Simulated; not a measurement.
One elementary step

Start structure (CH6AlNS, singlet), relaxed at PBE0-D4/def2-TZVP:

```xyz
10
angstrom
Al -1.2874 0.8612 0.2012
N 0.2060 0.1453 0.8135
C 1.1993 -0.6844 0.1699
S -1.9240 0.5634 -1.8718
H -0.8636 -0.1966 -2.1948
H -2.1795 1.7336 1.1639
H 0.4383 0.3248 1.7798
H 2.1909 -0.2171 0.1619
H 1.2957 -1.6660 0.6483
H 0.9244 -0.8644 -0.8719
```

The step: CH₆AlNS ([CH3][NH][AlH][SH]) → CH₅N ([CH3][NH2]) + AlHS ([AlH][S]) (still joined by a long Al–N bond); bonds formed: N2–H5; bonds broken: S4–H5; bonds weakened to dative contacts: Al1–N2. Basis: def2-TZVPP and def2-QZVPP; cores frozen in the correlated methods. Extrapolation: Hartree–Fock as exp(−7.88 √X), correlation as X^−2.97. Energies below are by CCSD(T) at an estimated basis limit (MP2 extrapolated from triple and quadruple zeta, plus CCSD(T) − MP2 in triple zeta).

What are the electronic barrier and the energy of the step, from the start structure to the end structure? (To be estimated.)

By the calculation: Barrier 31.19 kcal/mol; step energy 12.15 kcal/mol (uphill); reverse barrier, their difference, 19.05 kcal/mol. Barrier and step energy count from the start structure, the reverse barrier from the end structure.

The saddle point: One imaginary mode of 1249i cm⁻¹.
```json
{"pair": "N2–H5", "start (Å)": "3.21", "saddle (Å)": "1.42", "end (Å)": "1.02"}
{"pair": "Al1–N2", "start (Å)": "1.77", "saddle (Å)": "1.89", "end (Å)": "2.03"}
{"pair": "S4–H5", "start (Å)": "1.34", "saddle (Å)": "1.63", "end (Å)": "2.99"}
```

Zero-point energy (harmonic, PBE0-D4): ZPE is 44.36 kcal/mol at the start and 43.36 kcal/mol at the saddle, so the barrier goes from 31.19 to 30.19 kcal/mol.

First-order rate constant out of the start structure at 498 K by transition-state theory, with harmonic vibrational free energies alone and no tunnelling: ΔA‡ = 31.64 kcal/mol, so k = (kB T/h) exp(−ΔA‡/kB T) ≈ 10^-1 s⁻¹ (an order of magnitude at best: rotation, the number of equivalent paths and anharmonicity are left out).

No T1 diagnostic of these runs exceeds 0.016.

Labels in which every atom is bracketed show which atoms are joined, not bond orders.

For scale, one of the runs: CCSD(T)/def2-TZVPP, 230 basis functions, launched by `dft run in.yaml --threads 4 --pin off --events-out ev --progress --plain --max-ram 9574MiB`. Hardware: 4 CPU threads of an Arm Neoverse V1, shared host. Wall time 59 s; peak host memory 3.7 GiB.
